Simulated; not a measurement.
Task: Md III, configuration [Hg] 5f14 6p5 (not the ground configuration). All-electron calculation, non-relativistic Kohn-Sham, PBE, spin-polarised, spherical densities, point nucleus; open shells are filled with parallel spins first (spin-orbit coupling, left out, can overturn this in heavy ions); relativity is left out, which matters for an element this heavy. Program: a radial shooting solver on a logarithmic mesh with Libxc functionals. Some entries of the table are withheld. Estimate them.

orbital  occ.  eigenvalue (eV)  <1/r> (bohr^-1)
1s up       1        -121951.1            100.4
1s down     1        -121951.1            100.4
2s up       1        -21555.31            23.91
2s down     1        -21555.29            23.91
2p up       3        -20921.93            23.97
2p down     3        -20921.90            23.97
3s up       1        -5598.191            9.496
3s down     1        -5598.182            9.496
3p up       3        -5281.717            9.467
3p down     3        -5281.702            9.467
3d up       5        -4690.317            9.431
3d down     5        -4690.299            9.431
4s up       1        -1480.176            4.383
4s down     1        -1480.144            4.383
4p up       3        -1329.099            4.313
4p down     3        -1329.064            4.313
4d up       5        -1046.051            4.176
4d down     5        -1046.017            4.176
4f up       7        -649.7960            3.973
4f down     7        -649.7664            3.973
5s up       1        -327.0144            2.090
5s down     1        -326.9626            2.090
5p up       3        -265.0994            2.001
5p down     3        -265.0449            2.001
5d up       5        -154.9970            1.800
5d down     5        -154.9200            1.801
6s up       1         -51.8221           0.8464
6s down     1         -51.1148           0.8477
6p up       3         -35.5099           0.7412
6p down     2         -34.7853           0.7408
5f up       7         -25.2559              (1)
5f down     7         -24.9800              (2)

Result: 
(1) 5f up <1/r> (bohr^-1): 1.306
(2) 5f down <1/r> (bohr^-1): 1.312

Timing: the calculation behind this needed 0.6 s (wall time) on one thread (processor not recorded).
